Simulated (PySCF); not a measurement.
Computed data sheet: `C[Si](C)(Cl)[Si](C)(Cl)Cl`

Species: C₃H₉Cl₃Si₂.
Structure used (GFN2-xTB), in Å, numbered top down from 1:
```xyz
17
C3H9Cl3Si2 angstrom
C     -1.431    1.690   -0.305
Si    -0.803    0.002    0.321
C     -2.034   -1.367   -0.178
Cl    -0.765    0.081    2.362
Si     1.355   -0.448   -0.461
C      2.765    0.133    0.682
Cl     1.650    0.447   -2.275
Cl     1.630   -2.448   -0.763
H     -0.819    2.505    0.071
H     -2.452    1.878    0.014
H     -1.409    1.739   -1.389
H     -2.158   -1.409   -1.256
H     -1.688   -2.344    0.148
H     -3.014   -1.204    0.261
H      2.777    1.215    0.772
H      3.738   -0.178    0.307
H      2.649   -0.278    1.680
```

From GFN2-xTB geometry:

```
Point group of the GFN2-xTB geometry                  : C1
Rotational constants A, B, C of the GFN2-xTB geometry : 1.040, 0.582, 0.534 GHz
```

PBE0/pcSseg-1 ground state and GIAO shieldings, non-relativistic (PySCF):

```
Dipole moment                                               : 1.40 D
HOMO energy                                                 : -7.97 eV
LUMO energy                                                 : -0.55 eV
HOMO–LUMO gap                                               : 7.42 eV
Lowest Hirshfeld atomic charge                              : -0.22 e on C1/C6
Highest Hirshfeld atomic charge                             : +0.31 e on Si2
13C chemical shifts (computed TMS as zero) by class         : 10.9 (C6), 4.6 (C1/C3) ppm
1H chemical shifts (computed TMS as zero) by class          : 0.78 (H15/H16/H17), 0.53 (H9/H10/H11/H12/H13/H14) ppm
Isotropic shieldings of nuclei other than C and H, by class : 313 (Si5), 332 (Si2), 880 (Cl7/Cl8), 963 (Cl4) ppm
Mayer bond orders between heavy atoms                       : C1–Si2 0.97, Si2–C3 0.98, Si2–Cl4 0.97, Si2–Si5 0.85, Si5–C6 0.98, Si5–Cl7 0.99, Si5–Cl8 0.99
```

Monoisotopic mass from the formula: 205.9308 u.

The dipole equals about 4.7 × 10⁻³⁰ C·m (1 D = 3.33564 × 10⁻³⁰ C·m). The rotational constants make it an asymmetric top with κ = (2B − A − C)/(A − C) = -0.81, nearer the prolate limit (−1). A dipole of 1.40 D is allowed in C1, and pure rotational transitions are dipole-allowed. With B = h/(8π²I), that is 505.379 GHz u Å² over I, the principal moments of inertia are 486.0, 868.9 and 946.6 u Å² (most abundant isotopes).

Geometry: GFN2-xTB, one conformer, isolated molecule. NMR classes are plain means over equivalent atoms (diastereotopic ones count apart unless rotation or inversion swaps them), as if these changed places fast; in this geometry the members of some classes differ.

Cost: the PBE0/pcSseg-1 NMR shielding run behind this (17 atoms in its input) took 43 s of wall time on one thread (processor not recorded).
